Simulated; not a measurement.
Values are calculated unless marked as measured or tabulated.
Polarisability of the bohrium ion Bh+, [Rn] 5f14 6d4 7s2, at imaginary frequency. Code: a radial shooting solver on a logarithmic mesh with Libxc functionals. Model: non-relativistic Kohn-Sham, PBE, spin-polarised, spherical densities, point nucleus; open shells are filled with parallel spins first (spin-orbit coupling, left out, can overturn this in heavy ions); relativity is left out, which matters for an element this heavy. Response by self-consistent Sternheimer equations with the Hartree and adiabatic LDA kernel.

w (hartree)  alpha1(iw) (bohr^3)
0.00266                    62.63
0.0143                     62.31
0.0360                     60.59
0.0697                     55.74
0.118                      46.85
0.186                      35.56
0.280                      25.04
0.413                      17.02
0.605                      11.40
0.892                      7.482
1.35                       4.678
2.12                       2.680
3.59                       1.343
6.94                      0.5329
17.5                      0.1246

Static values: alpha1 = 62.64 bohr^3 (9.283 angstrom^3; uncoupled 129.3). C6 = 700.8, triple-dipole C9 = 29900 atomic units. One-pole (London) frequency 4 C6 / (3 alpha1^2) = 0.238 hartree, against 0.390 for minus the highest occupied eigenvalue.

Run time: the run behind this took 2.1 s of wall time on one thread (processor not recorded).
